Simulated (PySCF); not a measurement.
Choosing a molecule for a target property.

Species are written as SMILES; each is one conformer at its optimised geometry, gas phase, non-relativistic unless stated; the electronic structure was computed with PySCF and density fitting.

Dipoles, sizes and rotational constants follow the conformer. The torsions of the flexible species, by atom-mapped SMILES:
- `[F:1][SiH2:2][C:3]([F:4])([F:5])[F:6]`: F1–Si2–C3–F4 -60°
- `[CH2:1]=[C:2]([F:3])[C@@H:4]1[CH2:5][C@@H:6]1[N:7]([CH3:8])[CH3:9]`: C1–C2–C4–C5 34°, C5–C6–N7–C8 80°
- `[CH3:1][N:2](/[CH:3]=[CH:4]\[F:5])[CH:6]1[CH2:7][CH2:8][CH2:9]1`: C1–N2–C3–C4 -1°, C1–N2–C6–C7 -53°
- `[CH:1]#[C:2][C@@H:3]([CH2:4][SiH3:5])[CH2:6][SiH2:7][CH:8]=[CH2:9]`: C2–C3–C4–Si5 -63°, C2–C3–C6–Si7 66°, C3–C6–Si7–C8 59°, C6–Si7–C8–C9 -95°
- `[CH3:1][C:2]#[C:3][C@@:4]([CH3:5])([SiH3:6])[C@@H:7]([F:8])[SiH3:9]`: C3–C4–C7–F8 -85°
- `[CH3:1][CH2:2][C:3](=[CH:4][C:5](=[O:6])[F:7])[CH2:8][CH3:9]`: C1–C2–C3–C4 6°, C3–C4–C5–O6 4°, C2–C3–C8–C9 95°
- `[CH3:1][CH2:2][O:3][CH2:4][O:5][Si@@H:6]([SiH3:7])[C:8]#[N:9]`: C1–C2–O3–C4 -83°, C2–O3–C4–O5 -80°, O3–C4–O5–Si6 -25°, C4–O5–Si6–Si7 -20°

Problem. Wanted: HOMO–LUMO gap between 6.7 eV and 7.5 eV (PBE0/pcSseg-1) and smallest rotational constant below 0.9 GHz (GFN2-xTB), at GFN2-xTB geometries. Which candidate meets both?
A. `F[SiH2]C(F)(F)F`
B. `C#C[C@@H](C[SiH3])C[SiH2]C=C`
C. `CN(/C=C\F)C1CCC1`
D. `C=C(F)[C@@H]1C[C@@H]1N(C)C`
E. `CC#C[C@@](C)([SiH3])[C@@H](F)[SiH3]`

Solution. B. Computed values:
| species | HOMO–LUMO gap | smallest rotational constant |
| --- | --- | --- |
| CN(/C=C\F)C1CCC1 | 6.33 eV | 0.762 GHz |
| C=C(F)[C@@H]1C[C@@H]1N(C)C | 7.03 eV | 0.976 GHz |
| C#C[C@@H](C[SiH3])C[SiH2]C=C | 7.31 eV | 0.548 GHz |
| CC#C[C@@](C)([SiH3])[C@@H](F)[SiH3] | 7.61 eV | 0.684 GHz |
| F[SiH2]C(F)(F)F | 9.22 eV | 1.843 GHz |

Problem. Wanted: HOMO energy between -7.8 eV and -7.4 eV (PBE0/pcSseg-1) and dipole moment below 1 D (PBE0/pcSseg-1), at GFN2-xTB geometries. Which candidate meets both?
A. `CC#C[C@@](C)([SiH3])[C@@H](F)[SiH3]`
B. `CN(/C=C\F)C1CCC1`
C. `C=C[SiH2]C[C@@H](C#C)C[SiH3]`
D. `F[SiH2]C(F)(F)F`
E. `O([Si@@H]([SiH3])C#N)COCC`
F. `C(F)(=O)C=C(CC)CC`

Solution. C. Computed values:
```csv
species,HOMO energy,dipole moment
F[SiH2]C(F)(F)F,-9.72 eV,2.59 D
O([Si@@H]([SiH3])C#N)COCC,-8.33 eV,3.29 D
C(F)(=O)C=C(CC)CC,-7.99 eV,4.45 D
C=C[SiH2]C[C@@H](C#C)C[SiH3],-7.68 eV,0.61 D
CC#C[C@@](C)([SiH3])[C@@H](F)[SiH3],-7.11 eV,1.88 D
CN(/C=C\F)C1CCC1,-5.24 eV,2.37 D
```

Time and hardware: 7 timed runs behind this (PBE0/pcSseg-1 NMR shielding; inputs of 8 to 23 atoms) took 23 s to 3.1 min of wall time each (median 76 s), on one thread of various AMD EPYC and Intel Xeon processors (where recorded). Some hosts were shared, so the times are rough.
